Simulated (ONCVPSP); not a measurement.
**Which change was made? (Th, ONCV)**

- Element: thorium
- Generator: ONCVPSP 4.0.1
- Type: optimised norm-conserving Vanderbilt (ONCV)
- Functional: PBE
- Relativity: scalar-relativistic
- Frozen core: [Xe] 4f14 5d10
- Valence charge: 12
- Reference configuration: 6s2 6p6 6d2.5 7s1.5
- Partial waves: 6s+7s: rc 2.45 bohr, ncon 4, nbas 7, qcut 4.7 1/bohr, 2 projectors; 6p: rc 2.70 bohr, ncon 4, nbas 7, qcut 4.3 1/bohr, 2 projectors, debl 2.6 Ha; 6d: rc 4.00 bohr, ncon 4, nbas 9, qcut 3.6 1/bohr, 1 projector; f scattering state at 0.32 Ha: rc 4.25 bohr, ncon 5, nbas 8, qcut 2.5 1/bohr, 3 projectors, debl 3.5 Ha
- Local potential: polynomial inside 2.30 bohr (lpopt 5, dvloc0 0 Ha)
- Core correction: none

In the f channel the program set the typed energies aside and used -0.121, 3.379, 6.879 Ha.

Cutoffs, loose and tight: the cutoffs (Ha) at which the residual kinetic energy of the hardest occupied pseudo-wave falls to 1 and 0.1 mHa per electron. They do not see the model core or the augmentation charge, which bear on the density cutoff. Test errors are all-electron minus pseudo excitation energies from the reference, over the configurations 6s2 6p6 6d2 7s2; 6s2 6p6 6d2 7s1; 6s2 6p6 6d2 7s0; 6s2 6p6 6d3 7s1; variants that change the core or the reference have their own tests.

The base gives: outcome: generated, projector energies reset by the program; cutoff, loose: 8.4 Ha; cutoff, tight: 10 Ha; bound ghosts: none; GHOST(+) flags above zero: f; largest test error (meV): -4.8.

Q: After one change the result is: outcome: generated, projector energies reset by the program; cutoff, loose: 6.9 Ha; cutoff, tight: 8.8 Ha; bound ghosts: none; GHOST(+) flags above zero: f; largest test error (meV): -12. Which change was it?
A. all radii scaled by about 1.14 (s 2.80, p 3.08, d 4.56, f 4.84 bohr); local potential polynomial inside 2.62 bohr (lpopt 5, dvloc0 0 Ha)
B. all radii scaled by about 1.25 (s 3.08, p 3.38, d 5.02, f 5.32 bohr); local potential polynomial inside 2.88 bohr (lpopt 5, dvloc0 0 Ha)
C. all radii scaled by about 0.85 (s 2.08, p 2.30, d 3.40, f 3.62 bohr); local potential polynomial inside 1.96 bohr (lpopt 5, dvloc0 0 Ha)

A: A. The others give: all radii scaled by about 0.85 (s 2.08, p 2.30, d 3.40, f 3.62 bohr); local potential polynomial inside 1.96 bohr (lpopt 5, dvloc0 0 Ha) → outcome: generated, projector energies reset by the program; cutoff, loose: 10 Ha; cutoff, tight: 24 Ha; bound ghosts: none; GHOST(+) flags above zero: s, p; largest test error (meV): -2.7 | all radii scaled by about 1.25 (s 3.08, p 3.38, d 5.02, f 5.32 bohr); local potential polynomial inside 2.88 bohr (lpopt 5, dvloc0 0 Ha) → outcome: generated, projector energies reset by the program; cutoff, loose: 6.1 Ha; cutoff, tight: 8.1 Ha; bound ghosts: none; GHOST(+) flags above zero: f; largest test error (meV): -23.

Run times: 4 timed runs behind this took 5.8 to 7 s of wall time each, on one thread (processor not recorded).
